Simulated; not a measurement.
Reactions of CH5InOS2, SMILES `C[O][In]([SH])[SH]`.

Computed with an electronic-structure code on PBE0-D4/def2-TZVP structures; ΔE is electronic, products minus reactants. CBS: MP2 limit from def2 TZ/QZ plus the TZ coupled-cluster correction, frozen cores. This one scheme is used for every species. DFT in def2-TZVPP. Elements past krypton have def2 core potentials. For Br, Ga, In outer-core shells are correlated without core-valence functions, which leaves a few kJ/mol of doubt a bond. Scalar relativity is left out up to krypton. One conformer a species, not always the lowest.

```
                                                                                     reaction  CCSD(T)/CBS(def2) (kJ/mol)
                           `C[O][In]([SH])[SH]` + `BN[SiH3]` → `[SH][InH][SH]` + `BN[SiH2]OC`                         -80
                  `C[O][In]([SH])[SH]` + `C[SiH](O)Br` → `[SH][In]([SH])[Br]` + `CO[SiH](C)O`                        -115
                                   `C[O][In]([SH])[SH]` + CH₄ → `[CH3][In]([SH])[SH]` + CH₃OH                          41
                                          `C[O][In]([SH])[SH]` + H₂ → `[SH][InH][SH]` + CH₃OH                           ?
          `C[O][In]([SH])[SH]` + `F[SiH]([SiH3])S` → `[F][In]([SH])[SH]` + `CO[SiH]([SiH3])S`                           0
         `C[O][In]([SH])[SH]` + `O[SiH]([SiH3])S` → `CO[SiH]([SiH3])S` + `[OH][In]([SH])[SH]`                           ?
`C[O][In]([SH])[SH]` + `[NH2][Ga]([NH2])[Cl]` → `[SH][In]([SH])[Cl]` + `C[O][Ga]([NH2])[NH2]`                         -18
                           `C[O][In]([SH])[SH]` + `C1CNC1` → `CN1CCC1` + `[OH][In]([SH])[SH]`                         -51
```

(1) Fill in the missing values. (An estimate is asked.)

Largest T1 diagnostic: 0.015, for `C[O][In]([SH])[SH]`.

## Answers

(1) Computed: `C[O][In]([SH])[SH]` + H₂ → `[SH][InH][SH]` + CH₃OH: +5.9 kJ/mol; `C[O][In]([SH])[SH]` + `O[SiH]([SiH3])S` → `CO[SiH]([SiH3])S` + `[OH][In]([SH])[SH]`: -13.3 kJ/mol.

Wall-clock times of runs on species here (2 to 14 atoms): PBE0-D4/def2-TZVPP single point (21 runs), 0.05 to 14 s each on 2 to 4 threads, plus one NVIDIA H100 GPU for one of the runs; PBE0-D4/def2-TZVP vibrational analysis (18 runs), 0.15 s to 10 min each on 2 to 4 threads. They ran on various AMD EPYC, Arm Neoverse and Intel Xeon processors (where recorded). Some hosts and some GPUs were shared, so the times are rough. The program was a development build.
